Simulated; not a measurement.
Two structures of C$_{2}$H$_{8}$SSi, closed shell, reached by relaxing down either side of one saddle point (PBE0-D4/def2-TZVP). Energies are electronic, without zero-point energy. Basis: def2-TZVPP and def2-QZVPP; cores frozen in the correlated methods. Extrapolation: Hartree–Fock as exp(−7.88 √X), correlation as X^−2.97. First:

```
12
angstrom
Si 0.0364 -0.4530 0.2329
S 1.4037 -1.5646 -0.9984
H -0.2485 -1.2329 1.4699
C 0.7529 1.2022 0.7125
C -1.5139 -0.2751 -0.7884
H 2.3804 -1.6093 -0.0772
H 0.0459 1.7577 1.3357
H 1.6781 1.0809 1.2806
H 0.9756 1.7986 -0.1751
H -2.2742 0.2765 -0.2292
H -1.3097 0.2706 -1.7128
H -1.9265 -1.2514 -1.0506
```

Second:

Si1  (-0.387, -0.219, 0.937)
S2  (1.308, -1.513, -0.386)
H3  (0.778, -2.737, -0.222)
C4  (0.620, 1.389, 0.625)
C5  (-1.521, -0.145, -0.615)
H6  (2.202, -1.708, 0.599)
H7  (-0.031, 2.212, 0.949)
H8  (1.519, 1.451, 1.245)
H9  (0.890, 1.586, -0.417)
H10  (-2.309, 0.578, -0.370)
H11  (-1.042, 0.202, -1.536)
H12  (-2.028, -1.094, -0.811)
(Å)

Question: Which bonds change from the first to the second?

Answer: C₂H₈SSi (C[SiH](C)S) → C₂H₆Si (C[Si]C) + H₂S (still joined by a long Si–S bond); bonds formed: S2–H3; bonds broken: Si1–H3; bonds weakened to dative contacts: Si1–S2.

Question: Give the saddle point's structure and its height above each. (Judge from chemistry; the value comes from the calculation.)

Answer: The calculation gives: 3.024 eV above the first and 0.328 eV above the second (CCSD(T) at an estimated basis limit (MP2 extrapolated from triple and quadruple zeta, plus CCSD(T) − MP2 in triple zeta)).
```
12
angstrom
Si -0.3822 -0.3414 0.7795
S 1.3121 -1.8323 -0.6349
H 0.5492 -1.9590 0.5934
C 0.6610 1.2402 0.6986
C -1.5608 -0.1530 -0.6940
H 2.3688 -1.4036 0.0743
H 0.0351 2.0547 1.0858
H 1.5459 1.1906 1.3361
H 0.9593 1.5039 -0.3192
H -2.3813 0.4976 -0.3663
H -1.0954 0.3070 -1.5689
H -2.0115 -1.1045 -0.9845
```

T1 diagnostic: at most 0.014. The restricted Hartree–Fock reference is unstable towards an unrestricted one at one or more of these structures.

Losses and insertions of silylenes and their heavier kin drive the gas-phase chemistry of silicon and germanium vapour deposition.

For scale, one of the runs: CCSD(T)/def2-TZVPP, 258 basis functions, launched by `dft run in.yaml --threads 4 --pin off --events-out ev --progress --plain --max-ram 9574MiB`. Hardware: 4 CPU threads of an AMD EPYC 9R45, shared host. Wall time 38 s; peak host memory 5.6 GiB.
